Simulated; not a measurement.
Harmonic frequencies (cm⁻¹) at PBE0-D4/def2-TZVP from the program: 91, 141, 189, 256, 332, 410, 486, 529, 568, 647, 684, 710, 774, 805, 949, 995, 1027, 1218, 1386, 2227, 2246, 2252, 2550, 2633.

Problem. Which molecule is it?
A. `N=C[SiH](N)F`
B. `F[SiH2]OP`
C. `OC(F)[SiH3]`
D. `BN1[SiH2][SiH]1Cl`

Solution. D.

Wall-clock times of runs on species here: PBE0-D4/def2-TZVP vibrational analysis (4 runs), 1.8 to 2.4 min each. They ran on 2 to 4 threads of Arm Neoverse V1 or Arm Neoverse V2. Shared hosts; development build.
